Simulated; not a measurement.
`COB(C)[SiH3]` → `C[B][SiH3]`• + `C[O]`•  (homolysis of the B–O bond)

Program: an electronic-structure code. Geometries: PBE0-D4/def2-TZVP. ΔE: electronic, gas phase. CCSD(T)/CBS is the MP2 limit (def2-TZVPP, def2-QZVPP) plus CCSD(T) − MP2 in def2-TZVPP, frozen cores. Functionals use def2-TZVPP. HSE06 is defined as in plane-wave codes. No spin–orbit coupling; open shells (•) take unrestricted orbitals. Each species was taken in one conformer, which may not be the lowest.

`COB(C)[SiH3]`:

Cartesian coordinates in Å:
```
C 0.938 -1.260 -1.421
O 0.000 -0.215 -1.305
B -0.361 0.370 -0.144
C -1.419 1.521 -0.218
Si 0.427 -0.200 1.661
H 0.457 -2.116 -1.897
H 1.333 -1.569 -0.448
H 1.766 -0.926 -2.050
H -1.014 2.442 0.217
H -1.752 1.730 -1.237
H -2.294 1.276 0.395
H 0.184 -1.643 1.960
H -0.171 0.592 2.772
H 1.907 -0.001 1.716
```

`C[B][SiH3]`•:

Cartesian coordinates in Å:
```
C -1.034 -1.334 0.175
B -0.072 -0.214 0.581
Si 0.966 1.318 -0.118
H -1.720 -1.076 -0.639
H -1.591 -1.794 0.995
H -0.368 -2.117 -0.227
H 0.636 2.509 0.714
H 0.774 1.705 -1.551
H 2.410 1.001 0.071
```

`C[O]`•:

Cartesian coordinates in Å:
```
C 0.011 0.012 -0.051
O 0.742 0.012 1.090
H -1.005 -0.313 0.251
H 0.358 -0.722 -0.794
H -0.107 1.011 -0.496
```

```csv
level,ΔE (kcal/mol)
HSE06-D4,132.9
RPA@PBE/def2-TZVPP,132.4
CCSD/def2-TZVPP,134.2
MP2/def2-QZVPP,148.1
```

What does CCSD(T)/CBS give? (An estimate is asked.)

The program gave: +140.1 kcal/mol. The listed levels differ from it by -7.2, -7.7, -5.9, 8.0 kcal/mol.

Largest T1 diagnostic among the species: 0.019.

From BLYP to BHLYP (50 % exact exchange), in def2-TZVPP and without D4, ΔE moves by +1.0 kcal/mol. At CCSD(T), def2-SVP lies −1.7 kcal/mol from the extrapolated value and def2-TZVPP −2.6 kcal/mol.

CCSD(T)/CBS has its own doubt, a few kJ/mol and more with outer-core shells, so smaller differences from it don't rank the levels.

Wall times of runs on species here (5 to 14 atoms): CCSD(T)/def2-SVP single point (3 runs), 1.2 to 3.6 s each on 2 to 4 threads; HSE06-D4/def2-TZVPP single point (2 runs), 3.2 to 4.9 s each on 2 threads; PBE0-D4/def2-TZVP relaxation (3 runs), 13 to 35 s each on 2 to 4 threads; CCSD(T)/def2-TZVPP single point (3 runs), 9.5 s to 2.6 min each on 2 to 4 threads. The processor was Intel Xeon 6975P-C (where recorded). Some hosts were shared with other jobs. The program was a development build.
